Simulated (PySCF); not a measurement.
These 2 structures share the formula C5H13BO. Method: PBE0-D3(BJ)/def2-SVP geometry optimisation, gas phase (PySCF). Energies are electronic, without zero-point or thermal terms, for one conformer each. No frequencies were run at this level. Point groups hold within 0.08 Å.

Task: Order them by energy at this level, lowest first, and give relative energies in kcal/mol.
A. `CB(C)OC(C)C` (BMe2(OiPr))
B. BEt2(OMe) (`CCB(CC)OC`)

Result: A (0.0), B (11.6).

| SMILES | E (Eh) | E rel (kcal/mol) | dipole (D) | point group | A, B, C (MHz) |
| --- | --- | --- | --- | --- | --- |
| CB(C)OC(C)C | -297.93764 | 0.0 | 1.44 | C1 | 3982, 1501, 1362 |
| CCB(CC)OC | -297.91918 | 11.6 | 1.45 | C1 | 2702, 1973, 1274 |

Task: How do the relative energies change in single points at PBE0/pcSseg-1 (no added dispersion term) on the same geometries?

Result: 
| SMILES | PBE0-D3(BJ)/def2-SVP (kcal/mol) | PBE0/pcSseg-1 (kcal/mol) | shift |
| --- | --- | --- | --- |
| CB(C)OC(C)C | 0.0 | 0.0 | 0.0 |
| CCB(CC)OC | 11.6 | 12.0 | +0.4 |

Each column counts from its own lowest isomer. The order is unchanged; the largest shift is 0.4 kcal/mol.

Task: As an exercise, what shares would exp(−E/RT) give at 2000 K from these electronic energies alone (no entropy, no degeneracies)?

Result: RT = 3.974 kcal/mol: CB(C)OC(C)C 94.9 %, CCB(CC)OC 5.1 %.

Wall time of the runs with 20 atoms in the input: PBE0/pcSseg-1 NMR shielding (2 runs), 32 to 52 s each; PBE0-D3(BJ)/def2-SVP geometry optimisation (2 runs), 1.7 to 5 min each. They ran on one thread of Arm Neoverse V1. Each time covers all that its run computed. The hosts were shared with other jobs, which can slow a run.
